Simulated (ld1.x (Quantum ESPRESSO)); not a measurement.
**Pseudopotential generation for chromium: ultrasoft, PBEsol, scalar-relativistic.**

Cr, ultrasoft, made with ld1.x (Quantum ESPRESSO) 7.5 (PBEsol, scalar-relativistic). Core [Ne], reference 3s2 3p6 3d5 4s1 4p0. Waves: 3s (bound): rcut 1.30, rcutus 1.70 bohr; 4s (bound): rcut 1.30, rcutus 1.70 bohr; 3p (bound): rcut 1.40, rcutus 1.50 bohr; 4p (bound, empty): rcut 1.40, rcutus 1.50 bohr; 3d (bound): rcut 1.55, rcutus 1.85 bohr; 3d channel at 0.65 Ry: rcut 1.55, rcutus 1.85 bohr. Local part: all-electron potential smoothed inside 1.65 bohr (lloc = -1). Core correction: a·sin(br)/r model core, default radius (core density twice the valence density). Augmentation charge: PSQ, radius 1.00 bohr.

All-electron outer shells of the reference configuration (PBEsol, scalar-relativistic, ld1.x):

```tsv
shell	level (eV)	outermost node (bohr)	outermost maximum (bohr)
2s	-666.34	0.09	0.24
2p	-560.29	–	0.20
3s	-73.77	0.36	0.78
3p	-45.34	0.33	0.80
4s	-4.02	1.12	2.74
3d	-2.93	–	0.84
4p	-0.95	1.25	3.89
```

**Question.** Is a potential produced?

**Answer.** No. ld1.x (Quantum ESPRESSO) 7.5 stopped with "chargeps: negative rho": the spherical valence density built from the smooth waves and the augmentation charge turned negative at some radius.

Cost: the calculation behind this lasted 0.18 s of wall time on one thread (processor not recorded).
